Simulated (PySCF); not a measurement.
HNP (SMILES N#[PH+]), charge +1, singlet, at a GFN2-xTB geometry.

The PySCF input:
```python
from pyscf import gto, scf, dft

mol = gto.Mole()
mol.atom = '''
    N    -0.000000   -0.000000   -1.070589
    P     0.000000    0.000000    0.380437
    H     0.000000    0.000000    1.787577
'''
mol.basis = '6-311g**'
mol.charge = 1
mol.spin = 0
mol.verbose = 4
mol.build()

mf = dft.RKS(mol)
mf.xc = 'b97m_v'
mf.kernel()
```

What is the computed total energy (PySCF with B97M-V/6-311G**)?

-396.1496 Eh

Estimate the nuclear repulsion energy that B97M-V/6-311G** returns for this input.

45.2296 Eh

Give the number of basis functions at the level B97M-V/6-311G**.

50
